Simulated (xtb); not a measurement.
xtb input (GFN1-xTB):

```bash
xtb mol.xyz --gfn 1 --sp --chrg -1 --uhf 1
```
mol.xyz:
```
2

In    -0.00000000    -0.00000000    -0.67617906
Cl     0.00000000     0.00000000     1.94898670
```

Output:

```
-----------------------------------------------------------
     |                   =====================                   |
     |                           x T B                           |
     |                   =====================                   |
     |                         S. Grimme                         |
     |          Mulliken Center for Theoretical Chemistry        |
     |                    University of Bonn                     |
      -----------------------------------------------------------

   xtb is free software: you can redistribute it and/or modify it under
   the terms of the GNU Lesser General Public License as published by
   the Free Software Foundation, either version 3 of the License, or
   (at your option) any later version.

   xtb is distributed in the hope that it will be useful,
   but WITHOUT ANY WARRANTY; without even the implied warranty of
   MERCHANTABILITY or FITNESS FOR A PARTICULAR PURPOSE.  See the
   GNU Lesser General Public License for more details.

   Cite this work as:
   * C. Bannwarth, E. Caldeweyher, S. Ehlert, A. Hansen, P. Pracht,
     J. Seibert, S. Spicher, S. Grimme, WIREs Comput. Mol. Sci., 2020, 11,
     e01493. DOI: 10.1002/wcms.1493

   for GFN2-xTB:
   * C. Bannwarth, S. Ehlert and S. Grimme., J. Chem. Theory Comput., 2019,
     15, 1652-1671. DOI: 10.1021/acs.jctc.8b01176
   for GFN1-xTB:
   * S. Grimme, C. Bannwarth, P. Shushkov, J. Chem. Theory Comput., 2017,
     13, 1989-2009. DOI: 10.1021/acs.jctc.7b00118
   for GFN0-xTB:
   * P. Pracht, E. Caldeweyher, S. Ehlert, S. Grimme, ChemRxiv, 2019, preprint.
     DOI: 10.26434/chemrxiv.8326202.v1
   for GFN-FF:
   * S. Spicher and S. Grimme, Angew. Chem. Int. Ed., 2020, 59, 15665-15673.
     DOI: 10.1002/anie.202004239

   for ALPB and GBSA implicit solvation:
   * S. Ehlert, M. Stahn, S. Spicher, S. Grimme, J. Chem. Theory Comput.,
     2021, 17, 4250-4261. DOI: 10.1021/acs.jctc.1c00471

   for ddCOSMO and CPCM-X implicit solvation:
   * M. Stahn, S. Ehlert, S. Grimme, J. Phys. Chem. A,
     2023, XX, XXXX-XXXX. DOI: 10.1021/acs.jpca.3c04382

   for DFT-D4:
   * E. Caldeweyher, C. Bannwarth and S. Grimme, J. Chem. Phys., 2017,
     147, 034112. DOI: 10.1063/1.4993215
   * E. Caldeweyher, S. Ehlert, A. Hansen, H. Neugebauer, S. Spicher,
     C. Bannwarth and S. Grimme, J. Chem. Phys., 2019, 150, 154122.
     DOI: 10.1063/1.5090222
   * E. Caldeweyher, J.-M. Mewes, S. Ehlert and S. Grimme, Phys. Chem. Chem. Phys.
     2020, 22, 8499-8512. DOI: 10.1039/D0CP00502A

   for sTDA-xTB:
   * S. Grimme and C. Bannwarth, J. Chem. Phys., 2016, 145, 054103.
     DOI: 10.1063/1.4959605

   in the mass-spec context:
   * V. Asgeirsson, C. Bauer and S. Grimme, Chem. Sci., 2017, 8, 4879.
     DOI: 10.1039/c7sc00601b
   * J. Koopman and S. Grimme, ACS Omega 2019, 4, 12, 15120-15133.
     DOI: 10.1021/acsomega.9b02011

   for metadynamics refer to:
   * S. Grimme, J. Chem. Theory Comput., 2019, 155, 2847-2862
     DOI: 10.1021/acs.jctc.9b00143

   for SPH calculations refer to:
   * S. Spicher and S. Grimme, J. Chem. Theory Comput., 2021, 17, 1701-1714
     DOI: 10.1021/acs.jctc.0c01306

   for ONIOM refer to:
   * C. Plett, A. Katbashev, S. Ehlert, S. Grimme, M. Bursch,
     Phys. Chem. Chem. Phys., 2023, 25, 17860-17868. DOI: 10.1039/D3CP02178E

   for DIPRO refer to:
   * J. Kohn, N. Gildemeister, S. Grimme, D. Fazzi, A. Hansen,
     J. Chem. Phys., 2023, just accepted.

   for PTB refer to:
   * S. Grimme, M. Mueller, A. Hansen, J. Chem. Phys., 2023, 158, 124111.
     DOI: 10.1063/5.0137838

   with help from (in alphabetical order)
   P. Atkinson, C. Bannwarth, F. Bohle, G. Brandenburg, E. Caldeweyher
   M. Checinski, S. Dohm, S. Ehlert, S. Ehrlich, I. Gerasimov, C. Hölzer
   A. Katbashev, J. Kohn, J. Koopman, C. Lavigne, S. Lehtola, F. März, M. Müller,
   F. Musil, H. Neugebauer, J. Pisarek, C. Plett, P. Pracht, F. Pultar,
   J. Seibert, P. Shushkov, S. Spicher, M. Stahn, M. Steiner, T. Strunk,
   J. Stückrath, T. Rose, and J. Unsleber

   ID    Z sym.   atoms
    1   49 In     1
    2   17 Cl     2

           -------------------------------------------------
          |                Calculation Setup                |
           -------------------------------------------------

           -------------------------------------------------
          |                 G F N 1 - x T B                 |
           -------------------------------------------------

        Reference                      10.1021/acs.jctc.7b00118
      * Hamiltonian:
        H0-scaling (s, p, d)           1.850000    2.250000    2.000000
        zeta-weighting                 0.000000
      * Dispersion:
        s8                             2.400000
        a1                             0.630000
        a2                             5.000000
        s9                             0.000000
      * Repulsion:
        kExp                           1.500000
        rExp                           1.000000
      * Coulomb:
        alpha                          2.000000
        third order                    atomic
        anisotropic                    false
      * Halogen bond correction:
        rad-scale                      1.300000
        damping                        0.440000

          ...................................................
          :                      SETUP                      :
          :.................................................:
          :  # basis functions                  20          :
          :  # atomic orbitals                  18          :
          :  # shells                            6          :
          :  # electrons                        11          :
          :  # halogen bonds                     0          :
          :  max. iterations                   250          :
          :  Hamiltonian                  GFN1-xTB          :
          :  restarted?                      false          :
          :  GBSA solvation                  false          :
          :  PC potential                    false          :
          :  electronic temp.          300.0000000     K    :
          :  accuracy                    1.0000000          :
          :  -> integral cutoff          0.2500000E+02      :
          :  -> integral neglect         0.1000000E-07      :
          :  -> SCF convergence          0.1000000E-05 Eh   :
          :  -> wf. convergence          0.2000000E-04 e    :
          :  Broyden damping             0.4000000          :
          :  net charge                         -1          :
          :  unpaired electrons                  1          :
          ...................................................

 iter      E             dE          RMSdq      gap      omega  full diag
   1     -5.9492655 -0.594927E+01  0.100E+01    0.00       0.0  T
   2     -5.9495353 -0.269824E-03  0.603E+00    0.00       1.0  T
   3     -5.9496844 -0.149149E-03  0.186E-01    0.00       1.0  T
   4     -5.9496858 -0.133137E-05  0.489E-02    0.00       1.4  T
   5     -5.9496859 -0.109255E-06  0.577E-03    0.00      12.3  T
   6     -5.9496859 -0.353407E-08  0.760E-05    0.00     930.9  T
   7     -5.9496859 -0.387246E-12  0.408E-06    0.00   17337.6  T

   *** convergence criteria satisfied after 7 iterations ***

         #    Occupation            Energy/Eh            Energy/eV
      -------------------------------------------------------------
         1        2.0000           -0.6893021             -18.7569
         2        2.0000           -0.5158504             -14.0370
         3        2.0000           -0.2985736              -8.1246
         4        2.0000           -0.2985736              -8.1246
         5        2.0000           -0.2923173              -7.9544
         6        0.4944           -0.0273061              -0.7430 (HOMO)
         7        0.4944           -0.0273061              -0.7430 (LUMO)
         8        0.0056           -0.0224108              -0.6098
         9        0.0056           -0.0224108              -0.6098
        10                          0.0059660               0.1623
        11                          0.0059660               0.1623
       ...                                ...                  ...
        18                          0.2340818               6.3697
      -------------------------------------------------------------
                  HL-Gap            0.0000000 Eh            0.0000 eV
             Fermi-level           -0.0935696 Eh           -2.5462 eV

 SCC (total)                   0 d,  0 h,  0 min,  0.003 sec
 SCC setup                      ...        0 min,  0.000 sec (  3.169%)
 Dispersion                     ...        0 min,  0.000 sec (  1.188%)
 classical contributions        ...        0 min,  0.000 sec (  0.817%)
 integral evaluation            ...        0 min,  0.001 sec ( 25.278%)
 iterations                     ...        0 min,  0.001 sec ( 37.021%)
 molecular gradient             ...        0 min,  0.001 sec ( 24.540%)
 printout                       ...        0 min,  0.000 sec (  7.531%)

         :::::::::::::::::::::::::::::::::::::::::::::::::::::
         ::                     SUMMARY                     ::
         :::::::::::::::::::::::::::::::::::::::::::::::::::::
         :: total energy              -5.949396695551 Eh    ::
         :: gradient norm              0.007159897642 Eh/a0 ::
         :: HOMO-LUMO gap              0.000000000000 eV    ::
         ::.................................................::
         :: SCC energy                -5.949685891782 Eh    ::
         :: -> electrostatic           0.074242155681 Eh    ::
         :: repulsion energy           0.000723852660 Eh    ::
         :: dispersion energy         -0.000434656429 Eh    ::
         :: halogen bond corr.         0.000000000000 Eh    ::
         :: add. restraining           0.000000000000 Eh    ::
         :: total charge              -1.000000000000 e     ::
         :::::::::::::::::::::::::::::::::::::::::::::::::::::

           -------------------------------------------------
          |                Property Printout                |
           -------------------------------------------------

    * Orbital Energies and Occupations

         #    Occupation            Energy/Eh            Energy/eV
      -------------------------------------------------------------
         1        2.0000           -0.6893021             -18.7569
         2        2.0000           -0.5158504             -14.0370
         3        2.0000           -0.2985736              -8.1246
         4        2.0000           -0.2985736              -8.1246
         5        2.0000           -0.2923173              -7.9544
         6        0.4944           -0.0273061              -0.7430 (HOMO)
         7        0.4944           -0.0273061              -0.7430 (LUMO)
         8        0.0056           -0.0224108              -0.6098
         9        0.0056           -0.0224108              -0.6098
        10                          0.0059660               0.1623
        11                          0.0059660               0.1623
        12                          0.0088633               0.2412
        13                          0.1460068               3.9730
        14                          0.1805038               4.9118
        15                          0.1805038               4.9118
        16                          0.1849240               5.0320
        17                          0.1849240               5.0320
        18                          0.2340818               6.3697
      -------------------------------------------------------------
                  HL-Gap            0.0000000 Eh            0.0000 eV
             Fermi-level           -0.0935696 Eh           -2.5462 eV

  Mulliken/CM5 charges         n(s)   n(p)   n(d)
Note: The following floating-point exceptions are signalling: IEEE_DENORMAL
normal termination of xtb
     1In   -0.46161 -0.45661   1.989  0.353  1.120
     2Cl   -0.53839 -0.54339   1.925  5.613  0.000

Wiberg/Mayer (AO) data.
largest (>0.10) Wiberg bond orders for each atom

 ---------------------------------------------------------------------------
     #   Z sym  total        # sym  WBO       # sym  WBO       # sym  WBO
 ---------------------------------------------------------------------------
     1  49 In   0.837 --     2 Cl   0.837
     2  17 Cl   0.837 --     1 In   0.837
 ---------------------------------------------------------------------------

Topologies differ in total number of bonds
Writing topology from bond orders to xtbtopo.mol

 dipole moment from electron density (au)
     X       Y       Z
  -0.0000  -0.0000  -2.0376  total (Debye):    5.179

           -------------------------------------------------
          | TOTAL ENERGY               -5.949396695551 Eh   |
          | GRADIENT NORM               0.007159897642 Eh/α |
          | HOMO-LUMO GAP               0.000000000000 eV   |
           -------------------------------------------------

------------------------------------------------------------------------
------------------------------------------------------------------------
 total:
 SCF:
```
